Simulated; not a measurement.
How the barrier moves along a series

Four-centre ligand exchange: in every member these bonds form or tighten: Al–O, C–H; these break or loosen: Al–C, H–O. Only the spectator groups change.

Gas-phase electronic energies, without zero-point energy, by CCSD(T) at an estimated basis limit (MP2 extrapolated from triple and quadruple zeta, plus CCSD(T) − MP2 in triple zeta); the program, def2-TZVPP and QZVPP, frozen cores, on PBE0-D4/def2-TZVP structures. Extrapolation: Hartree–Fock as exp(−7.88 √X), correlation as X^−2.97. All energies, in kcal/mol, count from the separated reactants, without counterpoise correction; the start and end structures are the complexes reached by relaxing down from the saddle, and deeper ones may exist. Brackets give SMILES, or, where every atom is bracketed, only which atoms are joined. Steps whose reference was doubtful or whose search ended elsewhere are left out.

| reactants | products | start structure | saddle | end structure | saddle by PBE0-D4/TZ |
| --- | --- | --- | --- | --- | --- |
| CH₃AlF₂ ([CH3][Al]([F])[F]) + H₂O | AlHOF₂ ([OH][Al]([F])[F]) + CH₄ | -23.94 | -1.09 | -34.31 | -4.78 |
| CH₃AlCl₂ ([CH3][Al]([Cl])[Cl]) + H₂O | AlHCl₂O ([OH][Al]([Cl])[Cl]) + CH₄ | -23.46 | -0.36 | -33.41 | -4.08 |
| CH₃AlCl₂ ([CH3][Al]([Cl])[Cl]) + CH₄O ([CH3][OH]) | CH₃AlCl₂O ([CH3][O][Al]([Cl])[Cl]) + CH₄ | -28.65 | -3.07 | -33.54 | -5.74 |
| C₂H₆AlCl ([CH3][Al]([CH3])[Cl]) + H₂O | CH₄AlClO ([CH3][Al]([OH])[Cl]) + CH₄ | -21.22 | -1.14 | -36.78 | -4.94 |
| C₃H₉Al ([CH3][Al]([CH3])[CH3]) + CH₄O ([CH3][OH]) | C₃H₉AlO ([CH3][O][Al]([CH3])[CH3]) + CH₄ | -21.18 | -3.35 | -38.14 | -6.05 |
| C₂H₁₂AlNSi₂ ([CH3][Al]([CH3])[N]([SiH3])[SiH3]) + H₂O | CH₁₀AlNOSi₂ ([CH3][Al]([OH])[N]([SiH3])[SiH3]) + CH₄ | -18.54 | ? | -36.94 | -3.83 |

**Question.** What is the height of the saddle for C₂H₁₂AlNSi₂ ([CH3][Al]([CH3])[N]([SiH3])[SiH3]) + H₂O? (To be estimated.)

**Answer.** The calculation gives: 0.35 kcal/mol relative to the separated reactants, the highest of the series; above its start structure the barrier is 0.35 − (-18.54) ≈ 18.90 kcal/mol.

**Question.** With the table complete, does the saddle's height follow the energy of the end structure?

**Answer.** Hardly: the correlation over these 6 members is only 0.11.

**Question.** How do the PBE0-D4 saddles lie against the coupled-cluster estimate?

**Answer.** All lower, by 2.68 to 4.18 kcal/mol.

No T1 diagnostic of these runs exceeds 0.013.

For scale, one of the runs: CCSD(T)/def2-TZVPP, 446 basis functions, launched by `dft run in.yaml --threads 4 --pin off --events-out ev --progress --plain --max-ram 46080MiB --backend cuda --devices 0, --max-vram 37GiB`. The run took 41 s on 4 CPU threads of an AMD EPYC 7R13 and a share of one NVIDIA H100 (shared host), with 0.93 GiB of host memory at its peak.
